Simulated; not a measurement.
Species: Re3+. Configuration: [Xe] 4f14 5d4 (the NIST ground configuration). Method: scalar-relativistic Kohn-Sham, PBEsol, spin-polarised, spherical densities, point nucleus; open shells are filled with parallel spins first (spin-orbit coupling, left out, can overturn this in heavy ions); computed with a radial shooting solver on a logarithmic mesh with Libxc functionals.

Local quantities along the radius. ELF = 1/(1 + alpha^2) is the electron localisation function; alpha = (tau - tau_W)/tau_unif compares the Pauli kinetic energy density with that of the uniform gas (summed over spins); 4 pi r^2 rho is in e/bohr. tau is taken from the large components.

r (bohr)    ELF    alpha  4 pi r^2 rho
0.00159   0.999  0.02618         16.29
0.002104  0.999  0.02956         24.07
0.002806  0.999  0.03511         35.03
0.003742  0.998  0.04429         49.22
0.004991  0.996  0.06029         65.98
0.006657  0.992  0.09026         83.20
0.008878  0.977   0.1517         96.99
0.01184   0.922   0.2899         102.9
0.01579   0.730   0.6078         99.25
0.0209    0.430    1.151         92.22
0.02787   0.337    1.401         94.33
0.03717   0.530   0.9418         113.9
0.04958   0.728   0.6107         136.0
0.06613   0.675   0.6933         132.7
0.0882    0.391    1.247         110.4
0.1176    0.433    1.145         112.5
0.1569    0.704   0.6486         127.1
0.2076    0.600   0.8173         99.37
0.2769    0.267    1.656         66.43
0.3693    0.595   0.8246         76.27
0.4926    0.699   0.6566         69.46
0.657     0.442    1.123         37.82
0.8762    0.370    1.305         20.87
1.169     0.613   0.7940         13.92
1.559     0.581   0.8492         7.000
2.062     0.341    1.389         2.482
2.751     0.111    2.829        0.5833
3.669     0.014    8.387       0.07839
4.893     0.000    46.80      0.004314

On this mesh the ELF has minima near r = 0.028, 0.10, 0.28, 0.76 bohr, which separate the shells, and maxima near 0.057 (0.74), 0.18 (0.71), 0.43 (0.71), 1.3 (0.64).

Self-consistent cycle (total energy in hartree, residual of the potential): 1: -16655.02972, 2e+01; 2: -16679.97752, 9e+00; 3: -16685.41883, 1e+00; 4: -16685.31664, 1e+00; 5: -16685.54805, 2e-01; 6: -16685.55879, 8e-02; 7: -16685.55927, 5e-02; 8: -16685.55967, 5e-03; 9: -16685.55968, 3e-04; 10: -16685.55968, 1e-04; 11: -16685.55968, 3e-05; 12: -16685.55968, 2e-06; 13: -16685.55968, 6e-08; 14: -16685.55968, 3e-08; 15: -16685.55968, 4e-09.

Timing: the calculation behind this took 0.41 s on one thread of Arm Neoverse N1. The host was shared with other jobs.
